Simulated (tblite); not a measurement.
Parent: `[SiH3:1][CH2:2][O:3][CH:4]1[CH2:5][SiH2:6][CH2:7]1` with Si1–C2–O3–C4 176°, C2–O3–C4–C5 -175°, O3–C4–C5–Si6 -135°, C4–C5–Si6–C7 10°, C5–Si6–C7–C4 -10°, O3–C4–C7–Si6 132°, C4H12OSi2.

Computed geometry: GFN2-xTB, gas phase. One conformer each, not checked by frequencies here.

```csv
coordinate of the parent,value
Si1–C2,1.902 Å
C2–O3,1.413 Å
O3–C4,1.405 Å
C4–C5,1.539 Å
C5–Si6,1.908 Å
Si6–C7,1.908 Å
C4–C7,1.549 Å
Si1–C2–O3,104.9°
C2–O3–C4,114.5°
O3–C4–C5,110.8°
O3–C4–C7,115.5°
C5–C4–C7,99.8°
C4–C5–Si6,90.8°
C5–Si6–C7,76.5°
C4–C7–Si6,90.5°
```

Task: How does the shared frame change in `[F:1][CH2:2][C:3]1([O:4][CH2:5][SiH3:6])[CH2:7][SiH2:8][CH2:9]1` with F1–C2–C3–O4 78°, C2–C3–O4–C5 -61°, C3–O4–C5–Si6 -161°, C2–C3–C7–Si8 104°, C3–C7–Si8–C9 10°, C7–Si8–C9–C3 -10°, C2–C3–C9–Si8 -103°, C5H13FOSi2? Atoms pair as Si1 = Si6, C2 = C5, O3 = O4, C4 = C3, C5 = C7, Si6 = Si8, C7 = C9 (parent first).

Result: 
```json
{"parent": "Si1–C2", "relative": "Si6–C5", "value in the relative": "1.902 Å", "change": "0.000"}
{"parent": "C2–O3", "relative": "C5–O4", "value in the relative": "1.422 Å", "change": "+0.009"}
{"parent": "O3–C4", "relative": "O4–C3", "value in the relative": "1.410 Å", "change": "+0.005"}
{"parent": "C4–C5", "relative": "C3–C7", "value in the relative": "1.545 Å", "change": "+0.006"}
{"parent": "C5–Si6", "relative": "C7–Si8", "value in the relative": "1.910 Å", "change": "+0.002"}
{"parent": "Si6–C7", "relative": "Si8–C9", "value in the relative": "1.906 Å", "change": "-0.002"}
{"parent": "C4–C7", "relative": "C3–C9", "value in the relative": "1.552 Å", "change": "+0.003"}
{"parent": "Si1–C2–O3", "relative": "Si6–C5–O4", "value in the relative": "104.1°", "change": "-0.8"}
{"parent": "C2–O3–C4", "relative": "C5–O4–C3", "value in the relative": "116.7°", "change": "+2.2"}
{"parent": "O3–C4–C5", "relative": "O4–C3–C7", "value in the relative": "108.7°", "change": "-2.1"}
{"parent": "O3–C4–C7", "relative": "O4–C3–C9", "value in the relative": "114.8°", "change": "-0.7"}
{"parent": "C5–C4–C7", "relative": "C7–C3–C9", "value in the relative": "99.6°", "change": "-0.2"}
{"parent": "C4–C5–Si6", "relative": "C3–C7–Si8", "value in the relative": "90.9°", "change": "+0.1"}
{"parent": "C5–Si6–C7", "relative": "C7–Si8–C9", "value in the relative": "76.6°", "change": "+0.1"}
{"parent": "C4–C7–Si6", "relative": "C3–C9–Si8", "value in the relative": "90.8°", "change": "+0.3"}
```

Of the parent's bonds, C2–O3 changes most (+0.009 Å). Bonds of the relative outside the shared frame: F1–C2 1.376, C2–C3 1.531 Å. Point group C1 → C1.

Task: How does the shared frame change in `[CH2:1]=[N:2][C:3]1([O:4][CH2:5][SiH3:6])[CH2:7][SiH2:8][CH2:9]1` with C1–N2–C3–O4 164°, N2–C3–O4–C5 52°, C3–O4–C5–Si6 -51°, C5H13NOSi2? Atoms pair as Si1 = Si6, C2 = C5, O3 = O4, C4 = C3, C5 = C7, Si6 = Si8, C7 = C9 (parent first).

Result: 
| parent | relative | value in the relative | change |
| --- | --- | --- | --- |
| Si1–C2 | Si6–C5 | 1.911 Å | +0.009 |
| C2–O3 | C5–O4 | 1.423 Å | +0.010 |
| O3–C4 | O4–C3 | 1.393 Å | -0.012 |
| C4–C5 | C3–C7 | 1.550 Å | +0.011 |
| C5–Si6 | C7–Si8 | 1.906 Å | -0.002 |
| Si6–C7 | Si8–C9 | 1.906 Å | -0.002 |
| C4–C7 | C3–C9 | 1.565 Å | +0.016 |
| Si1–C2–O3 | Si6–C5–O4 | 115.7° | +10.8 |
| C2–O3–C4 | C5–O4–C3 | 114.9° | +0.4 |
| O3–C4–C5 | O4–C3–C7 | 109.0° | -1.8 |
| O3–C4–C7 | O4–C3–C9 | 114.4° | -1.1 |
| C5–C4–C7 | C7–C3–C9 | 99.4° | -0.4 |
| C4–C5–Si6 | C3–C7–Si8 | 91.6° | +0.8 |
| C5–Si6–C7 | C7–Si8–C9 | 77.1° | +0.6 |
| C4–C7–Si6 | C3–C9–Si8 | 91.1° | +0.6 |

Of the parent's bonds, C4–C7 changes most (+0.016 Å). Bonds of the relative outside the shared frame: C1=N2 1.250, N2–C3 1.427 Å. Point group C1 → C1.

Task: How does the shared frame change in `[O:1]=[CH:2][C:3]1([O:4][CH2:5][SiH3:6])[CH2:7][SiH2:8][CH2:9]1` with O1–C2–C3–O4 -165°, C2–C3–O4–C5 69°, C3–O4–C5–Si6 -175°, C2–C3–C7–Si8 90°, C3–C7–Si8–C9 16°, C7–Si8–C9–C3 -16°, C2–C3–C9–Si8 -95°, C5H12O2Si2? Atoms pair as Si1 = Si6, C2 = C5, O3 = O4, C4 = C3, C5 = C9, Si6 = Si8, C7 = C7 (parent first).

Result: 
```csv
parent,relative,value in the relative,change
Si1–C2,Si6–C5,1.904 Å,+0.002
C2–O3,C5–O4,1.418 Å,+0.005
O3–C4,O4–C3,1.408 Å,+0.003
C4–C5,C3–C9,1.551 Å,+0.012
C5–Si6,C9–Si8,1.913 Å,+0.005
Si6–C7,Si8–C7,1.908 Å,0.000
C4–C7,C3–C7,1.546 Å,-0.003
Si1–C2–O3,Si6–C5–O4,104.4°,-0.5
C2–O3–C4,C5–O4–C3,114.9°,+0.4
O3–C4–C5,O4–C3–C9,111.4°,+0.6
O3–C4–C7,O4–C3–C7,117.1°,+1.6
C5–C4–C7,C9–C3–C7,99.1°,-0.7
C4–C5–Si6,C3–C9–Si8,89.6°,-1.2
C5–Si6–C7,C9–Si8–C7,76.1°,-0.4
C4–C7–Si6,C3–C7–Si8,89.9°,-0.6
```

Of the parent's bonds, C4–C5 changes most (+0.012 Å). Bonds of the relative outside the shared frame: O1=C2 1.202, C2–C3 1.500 Å. Point group C1 → C1.

Cost: 4 timed runs behind this (GFN2-xTB geometry optimisation; inputs of 19 to 22 atoms) needed 0.79 to 4.7 s of wall time each, on one thread of Arm Neoverse N1 or Arm Neoverse V1. The hosts were shared, so the times are rough.
